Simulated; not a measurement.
Values are calculated unless marked as measured or tabulated.
Species: neutral livermorium. Configuration: [Rn] 5f14 6d10 7s2 7p4 (a chosen configuration; the ground configuration is not known). Code: a radial shooting solver on a logarithmic mesh with Libxc functionals. Model: scalar-relativistic Kohn-Sham, PBE, spin-polarised, spherical densities, point nucleus; open shells are filled with parallel spins first (spin-orbit coupling, left out, can overturn this in heavy ions).

Unscreened Slater integrals over Kohn-Sham orbitals (cm^-1). They are taken over the spin-up orbitals.

| integral | value |
|---|---|
| F0(7p,7p) | 65607 |
| F2(7p,7p) | 35359 |
| F0(7p,7s) | 76917 |
| G1(7p,7s) | 35040 |
| F0(7p,6d) | 81002 |
| F2(7p,6d) | 26731 |
| G1(7p,6d) | 10987 |
| G3(7p,6d) | 8938.6 |
| F0(7s,7s) | 101580 |
| F0(7s,6d) | 114560 |
| G2(7s,6d) | 38852 |
| F0(6d,6d) | 140290 |
| F2(6d,6d) | 75341 |
| F4(6d,6d) | 51020 |

Derived for the open shells (J is the average intra-shell exchange parameter used in DFT+U). 7p: J = F2/5 = 7072 cm^-1.

Timing: the run behind this took 0.46 s on one thread (processor not recorded).
